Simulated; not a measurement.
AlI₂, charge +1, singlet, geometry from GFN2-xTB (such geometries of metal compounds can be far from the true shape) (core potentials on I), with bond 3-1 at 1.5 times its length.

Input for the program:
Input:
```yaml
crystal:
  periodic: [false, false, false]
  atoms:
    - {symbol: Al, position_ang: [0.00000000, 0.00000000, 0.00000000]}
    - {symbol: I, position_ang: [-0.00000000, -0.00000000, -2.47377043]}
    - {symbol: I, position_ang: [0.00000000, 0.00000000, 3.71065565]}
basis:
  gaussian:
    orbitals: def2-SV_P_.json
hamiltonian:
  xc: hf
total_charge: 1
```
The basis file holds def2-SV(P) in the JSON format of the Basis Set Exchange.

Q: Estimate the number of basis functions that HF/def2-SV(P) run with an electronic-structure code returns for this input.

A: 70

Q: Estimate the total energy that HF/def2-SV(P) returns for this input.

A: -834.8644 Eh
